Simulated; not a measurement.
Reactions of `OC(F)([SiH3])CF`.

Isolated molecules relaxed with PBE0-D4/def2-TZVP; ΔE leaves out vibrations. CCSD(T)/CBS adds triple-zeta CCSD(T) − MP2 to the extrapolated MP2 energy (def2 sets, frozen cores). This one scheme is used for every species, atoms too. Functionals use def2-TZVPP. B3LYP here is the variant with VWN-RPA as its local correlation; programs differ in this. No spin–orbit coupling; open shells (•) take unrestricted orbitals. Spin–orbit coupling would lower the free atoms: a little for C, F, O, Si. One conformer a species, not always the lowest.

```json
{"reaction": "`OC(F)([SiH3])CF` + `BN` → `NBCF` + `OC(F)[SiH3]`", "ωB97M-V (kcal/mol)": "-4.1", "PBE-D4 (kcal/mol)": "-5.0", "PBE0-D4 (kcal/mol)": "-4.9", "B3LYP-D4 (kcal/mol)": "-5.0"}
{"reaction": "`OC(F)([SiH3])CF` + `C[SiH2]BN` → `C[SiH]([SiH3])BN` + `OC(F)CF`", "ωB97M-V (kcal/mol)": "-7.1", "PBE-D4 (kcal/mol)": "-10.8", "PBE0-D4 (kcal/mol)": "-11.2", "B3LYP-D4 (kcal/mol)": "-8.5"}
{"reaction": "`OC(F)([SiH3])CF` + H₂ → `OC(F)CF` + SiH₄", "ωB97M-V (kcal/mol)": "-11.8", "PBE-D4 (kcal/mol)": "-10.6", "PBE0-D4 (kcal/mol)": "-12.5", "B3LYP-D4 (kcal/mol)": "-12.0"}
{"reaction": "`OC(F)([SiH3])CF` → 2 C• + 2 F• + 6 H• + O• + Si•", "ωB97M-V (kcal/mol)": "1042.0", "PBE-D4 (kcal/mol)": "1062.1", "PBE0-D4 (kcal/mol)": "1036.4", "B3LYP-D4 (kcal/mol)": "1035.0"}
{"reaction": "`OC(F)([SiH3])CF` + `CC(N)N` → `CC(N)N[SiH3]` + `OC(F)CF`", "ωB97M-V (kcal/mol)": "-17.5", "PBE-D4 (kcal/mol)": "-15.9", "PBE0-D4 (kcal/mol)": "-17.5", "B3LYP-D4 (kcal/mol)": "-18.0"}
{"reaction": "`OC(F)([SiH3])CF` → `[CH]F` + `OC(F)[SiH3]`", "ωB97M-V (kcal/mol)": "92.7", "PBE-D4 (kcal/mol)": "96.1", "PBE0-D4 (kcal/mol)": "98.2", "B3LYP-D4 (kcal/mol)": "92.0"}
{"reaction": "`OC(F)([SiH3])CF` → `OC(F)CF` + `[SiH2]`", "ωB97M-V (kcal/mol)": "48.7", "PBE-D4 (kcal/mol)": "50.9", "PBE0-D4 (kcal/mol)": "51.6", "B3LYP-D4 (kcal/mol)": "48.6"}
{"reaction": "`OC(F)([SiH3])CF` + H₂S → `OC(F)([SiH3])S` + `CF`", "ωB97M-V (kcal/mol)": "6.3", "PBE-D4 (kcal/mol)": "3.9", "PBE0-D4 (kcal/mol)": "5.1", "B3LYP-D4 (kcal/mol)": "4.8"}
{"reaction": "`OC(F)([SiH3])CF` → `OC[SiH](F)CF`", "ωB97M-V (kcal/mol)": "-42.8", "PBE-D4 (kcal/mol)": "-40.8", "PBE0-D4 (kcal/mol)": "-42.0", "B3LYP-D4 (kcal/mol)": "-43.5"}
{"reaction": "`OC(F)([SiH3])CF` + H₂O → `OC(O)(F)[SiH3]` + `CF`", "ωB97M-V (kcal/mol)": "3.6", "PBE-D4 (kcal/mol)": "3.1", "PBE0-D4 (kcal/mol)": "3.3", "B3LYP-D4 (kcal/mol)": "2.9"}
```

Q: Give the CCSD(T)/CBS values in the same order. (An estimate is asked.)

A: The calculation gave: -4.0, -8.4, -11.8, 1039.5, -17.6, 92.9, 49.4, 5.8, -44.5, 5.2 kcal/mol.

Largest T1 diagnostic: 0.018, for `[CH]F`.

Wall-clock times of runs on species here (2 to 15 atoms): PBE-D4/def2-TZVPP single point (19 runs), 0.1 to 4 s each; B97M-V/def2-TZVPP single point (14 runs), 0.15 to 15 s each; B3LYP-D4/def2-TZVPP single point (19 runs), 0.1 to 7 s each; PBE0-D4/def2-TZVP vibrational analysis (14 runs), 0.15 s to 4.3 min each; PBE0-D4/def2-TZVP relaxation (19 runs), 0.15 to 63 s each; CCSD(T)/def2-TZVPP single point (19 runs), 0.1 s to 18 min each. They ran on 2 to 4 threads of various Arm Neoverse and Intel Xeon processors (where recorded). Some hosts were shared with other jobs. The program was a development build.
